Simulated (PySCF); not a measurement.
H₃Si₂, charge +1, singlet, geometry from GFN2-xTB (a state made from the parent by changing its charge). Base run: CAMB3LYP/6-31G** (PySCF).

PySCF was given this input:
```python
from pyscf import gto, scf, dft

mol = gto.Mole()
mol.atom = '''
    Si    1.089738   -0.570993    0.155439
    Si   -0.960089    0.456843   -0.110172
    H     1.988935    0.442265   -0.481897
    H    -1.796569    1.600186   -0.547757
    H    -2.007452   -0.444354    0.395925
'''
mol.basis = '6-31g**'
mol.charge = 1
mol.spin = 0
mol.verbose = 4
mol.build()

mf = dft.RKS(mol)
mf.xc = 'camb3lyp'
mf.kernel()
mf.analyze()
```

Variants of this job, named by their change:

```tsv
change	ΔE vs base (mEh)	grid points	electrons on the grid
base	0.000	67784	30.00000
grids.atom_grid = (30, 110)	0.335	12336	30.00019
grids.level = 1	0.000	20240	30.00000
grids.level = 5	0.001	157728	30.00000
grids.level = 0	-37.988	5112	30.00704
small_rho_cutoff = 0	0.000	67784	30.00000
grids.atom_grid = (50, 194)	0.001	32856	29.99999
grids.level = 7	0.001	324384	30.00000
grids.radi_method = mura_knowles	0.000	63512	30.00000
grids.radi_method = gauss_chebyshev	0.000	65784	30.00000
grids.prune = dft.gen_grid.sg1_prune	-0.005	25680	30.00000
```
